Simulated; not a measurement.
Reactions of C$_{3}$H$_{6}$OSi (`C#C[SiH2]CO`).

Computed with an electronic-structure code on PBE0-D4/def2-TZVP structures; ΔE is electronic, products minus reactants. CCSD(T)/CBS adds triple-zeta CCSD(T) − MP2 to the extrapolated MP2 energy (def2 sets, frozen cores). This one scheme is used for every species, atoms too. Functionals use def2-TZVPP. B3LYP here is the variant with VWN-RPA as its local correlation; programs differ in this. Open shells (•) are unrestricted, without spin–orbit coupling. Spin–orbit coupling would lower the free atoms: a little for C, O, Si. For As, Se outer-core shells are correlated without core-valence functions, so the limit isn't a true one: a few kJ/mol of doubt a bond, and 10 to 20 or more in all where bonds break to atoms. Scalar relativity is left out up to krypton. Each species was taken in one conformer, which may not be the lowest.

```csv
reaction,CCSD/CBS(def2) (eV),HF/CBS(def2) (eV),B3LYP-D4 (eV),CCSD(T)/CBS(def2) (eV)
`C#C[SiH2]CO` → `C#CCO` + `[SiH2]`,2.84,2.62,2.81,2.90
`C#C[SiH2]CO` + H₂O → `OC[SiH2]O` + acetylene,-0.51,-0.65,-0.50,-0.47
`C#C[SiH2]CO` + H₂O → `OCO` + `C#C[SiH3]`,0.32,0.07,0.27,0.35
`C#C[SiH2]CO` → 3 C• + 6 H• + O• + Si•,43.46,31.98,44.12,44.20
`C#C[SiH2]CO` → `[SiH3]C1=CCO1`,0.48,0.57,0.37,0.45
`C#C[SiH2]CO` + arsine → `OC[SiH2][AsH2]` + acetylene,0.08,0.17,0.11,0.08
`C#C[SiH2]CO` + `O=CO` → `O=CO[SiH2]CO` + acetylene,-0.50,-0.60,-0.45,-0.47
`C#C[SiH2]CO` + `B1O[SiH2]1` → `OC[SiH]1BO1` + `C#C[SiH3]`,0.01,0.00,-0.01,0.01
`C#C[SiH2]CO` + `C=CC(N)[SeH]` → `OC[SiH2][SeH]` + `C#CC(N)C=C`,-0.38,-0.49,-0.33,-0.35
`C#C[SiH2]CO` + PH₃ → `C#C[SiH2]P` + CH₃OH,-0.35,-0.35,-0.33,-0.35
```

Largest T1 diagnostic: 0.017, for `B1O[SiH2]1`.

Wall-clock times of runs on species here (3 to 13 atoms): PBE0-D4/def2-TZVPP single point (21 runs), 0.2 to 4.2 s each; B3LYP-D4/def2-TZVPP single point (21 runs), 0.25 to 6.5 s each; PBE0-D4/def2-TZVP relaxation (21 runs), 0.8 to 48 s each; CCSD(T)/def2-TZVPP single point (21 runs), 0.3 s to 5.6 min each; PBE0-D4/def2-TZVP vibrational analysis (15 runs), 0.8 s to 4.2 min each. They ran on 2 to 4 threads of various AMD EPYC and Arm Neoverse processors (where recorded). Some hosts were shared, and the program was a development build.
